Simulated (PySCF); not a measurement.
## Ionisation energy of Po³⁹⁺ by level of theory

Po³⁹⁺ [Kr] 4d9 (2D) → Po⁴⁰⁺ [Kr] 4d8 (3F), as a difference of total energies. All numbers are calculated (PySCF 2.14, the spin-free X2C one-electron Hamiltonian (Gaussian nucleus), in an even-tempered Gaussian basis (19 s from 3.9 bohr⁻², ratio 2.5; 14 p from 5.1 bohr⁻², ratio 2.5; 9 d from 5.1 bohr⁻², ratio 2.5; 4 f from 26 bohr⁻², ratio 2.7; 3 g from 40 bohr⁻², ratio 2.7)). Correlated levels: outer shells: [Ar] 3d10 frozen; virtual orbitals above 40 to 60 times the deepest correlated orbital energy dropped. The calculations carry no spin-orbit coupling.

```json
{"method": "UHF", "ionisation energy (eV)": "1936.3"}
{"method": "MP2 (outer shells)", "ionisation energy (eV)": "1937.0"}
{"method": "SCS-MP2 (outer shells)", "ionisation energy (eV)": "1936.9"}
{"method": "CCSD (outer shells)", "ionisation energy (eV)": "1936.9"}
{"method": "CCSD(T) (outer shells)", "ionisation energy (eV)": "1936.9"}
```

Spin-orbit coupling is strong in these open shells (close to jj coupling). The scalar numbers leave it out and a first-order estimate fails, so it can dominate the gap to the real levels.

Breit and QED terms and the two-electron picture change are absent.

For comparison: 1923 ± 4 eV (theoretical estimate listed by NIST; NIST Atomic Spectra Database, ionization energies).
